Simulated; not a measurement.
Consider the cleavage of the B–B bond: `BB(C)C` + `N=CO` → `BN=CO` + `CBC`.

Computed with an electronic-structure code on PBE0-D4/def2-TZVP structures; ΔE is electronic, products minus reactants. CCSD(T)/CBS is the MP2 limit (def2-TZVPP, def2-QZVPP) plus CCSD(T) − MP2 in def2-TZVPP, frozen cores. This one scheme is used for every species. DFT in def2-TZVPP. B3LYP here is the variant with VWN-RPA as its local correlation; programs differ in this. Each species was taken in one conformer, which may not be the lowest.

```
        level  ΔE (kJ/mol)  difference from CCSD(T)/CBS
  LDA (SPW92)       -138.5                        -21.0
    r2SCAN-D4       -125.0                         -7.5
       B97M-V       -118.4                         -0.9
     B3LYP-D4       -128.2                        -10.7
   r2SCANh-D4       -124.3                         -6.8
      ωB97M-V       -122.8                         -5.3
       r2SCAN       -125.4                         -7.9
        B3LYP       -130.5                        -13.0
    CAM-B3LYP       -130.0                        -12.5
CCSD/def2-SVP       -131.9                        -14.4
  CCSD(T)/CBS       -117.5                            0
```

Largest T1 diagnostic among the species: 0.015.

From BLYP to BHLYP (50 % exact exchange), in def2-TZVPP and without D4, ΔE moves by +6.7 kJ/mol. At CCSD(T), def2-SVP lies −17.0 kJ/mol from the extrapolated value and def2-TZVPP −0.9 kJ/mol.

CCSD(T)/CBS has its own doubt, a few kJ/mol and more with outer-core shells, so smaller differences from it don't rank the levels.

Wall times of runs on species here (6 to 12 atoms): PBE0-D4/def2-TZVPP single point (4 runs), 0.85 to 3.5 s each; r2SCANh-D4/def2-TZVPP single point (4 runs), 1.6 to 6.5 s each; MP2/def2-QZVPP single point (3 runs), 22 to 23 s each; CCSD(T)/def2-QZVPP single point, 9.2 min. They ran on 2 threads of Arm Neoverse N1 or Arm Neoverse V2 (where recorded). Some hosts were shared with other jobs. The program was a development build.
